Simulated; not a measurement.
Ionisation ladder of ytterbium, from Yb LXVII to Yb LXX. Each ion is in the ground configuration listed by NIST, and IE = E(next ion) - E(this ion), with E = 0 for the bare nucleus. All-electron calculation, Dirac Kohn-Sham, PBE, spin-unpolarised, spherical densities, point nucleus. Program: a radial shooting solver on a logarithmic mesh with Libxc functionals.

species,configuration,E (hartree),"IE, Delta-SCF (eV)","IE, NIST (eV)",kind,error (eV)
Yb LXVII,[He] 2s2,-6488.5181,17113.3,17050,theory,+63.3
Yb LXVIII,[He] 2s1,-5859.6147,17387.7,17365.4,theory,+22.3
Yb LXIX,[He],-5220.6283,70479,70123.0,theory,+355.5
Yb LXX,1s1,-2630.5886,71582,71574.6,theory,+7.3

Reference values: NIST Atomic Spectra Database (exp. = measured, semi-emp. = semi-empirical, theory = theoretical value adopted there). The ionisation energy per charge of the ion left behind rises most, in proportion, at Yb LXIX ([He]), from 255.70 to 1021.4 eV. Spin polarisation and multiplet splitting are left out, so open shells lie too high by an amount that depends on their filling. Nuclear size, the Breit interaction and QED, all absent here, shift the 1s and 2s values of heavy ions.

Beside tabulated values, note that spin-unpolarised runs miss the spin-polarisation part of the exchange energy of open shells.

Run times: 4 timed runs behind this took 0.02 to 0.04 s of wall time each, on one thread (processor not recorded).
